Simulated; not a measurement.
Values are calculated unless marked as measured or tabulated.
The mendelevium ion Md48+, configuration [Kr] 4d9.75 4f7 5p0.25 (fractional occupations, a model configuration).

Level of theory: scalar-relativistic Kohn-Sham, exchange-only PBE, spin-polarised, spherical densities, finite nucleus; open shells are filled with parallel spins first (spin-orbit coupling, left out, can overturn this in heavy ions); Fermi nuclear charge, rms radius 5.89 fm (estimated from 0.836 A^(1/3) + 0.57 fm) (a radial shooting solver on a logarithmic mesh with Libxc functionals).

Energy parts (hartree):
| part | energy |
|---|---|
| total | -34128.9028 |
| kinetic | 42246.2216 |
| electron-nucleus | -83863.7405 |
| Hartree | 7957.6636 |
| exchange | -469.0476 |

Orbitals (lengths in bohr, moments of r in powers of bohr; r(max) is where P^2 peaks):
orbital  occ.  eigenvalue (hartree)      <r^2>       <r^4>    r(max)
1s up       1             -5452.206  0.0001987   1.170e-07  0.006776
1s down     1             -5452.201  0.0001987   1.170e-07  0.006776
2s up       1             -1121.181   0.002929  0.00001523   0.04154
2s down     1             -1121.148   0.002929  0.00001522   0.04154
2p up       3             -912.7358   0.002772  0.00001544   0.03659
2p down     3             -912.7020   0.002772  0.00001543   0.03659
3s up       1             -348.1770    0.01869   0.0005267    0.1183
3s down     1             -347.7045    0.01865   0.0005247    0.1182
3p up       3             -291.3197    0.02081   0.0006749    0.1234
3p down     3             -290.7962    0.02077   0.0006719    0.1233
3d up       5             -249.3093    0.01744   0.0005236    0.1013
3d down     5             -248.8941    0.01738   0.0005202    0.1012
4s up       1             -144.3691    0.07944    0.008868    0.2576
4s down     1             -143.6608    0.07965    0.008917    0.2577
4p up       3             -124.8293    0.09261     0.01219    0.2775
4p down     3             -124.1877    0.09292     0.01227    0.2777
4d up       5             -108.4231    0.09553     0.01346    0.2762
4d down  4.75             -107.7825    0.09597     0.01358    0.2765
4f up       7             -93.21057    0.08203     0.01070    0.2293
4f down     0             -92.44753    0.08261     0.01087    0.2299
5p up    0.25             -69.18580     0.2954      0.1176    0.5225
5p down     0             -68.87713     0.2965      0.1184    0.5238

The highest occupied level is 5p up at -1882.6 eV. The configuration is held as typed, so some empty levels lie below it. The electron density at the nucleus is 1.493e+07 e/bohr^3 (large components only). The spin density at the nucleus is -283.9 e/bohr^3 (1s -9.8, 2s -75.1, 3s -599.5, 4s 400.5). Spin moment in Bohr magnetons: 7.5. Summed over all electrons, <r^2> = 2.656 bohr^2, which gives a Langevin (diamagnetic) susceptibility term of -2.1 x 10^-6 cm^3/mol.

Cost: the calculation behind this took 0.28 s (wall time) on one thread (processor not recorded).
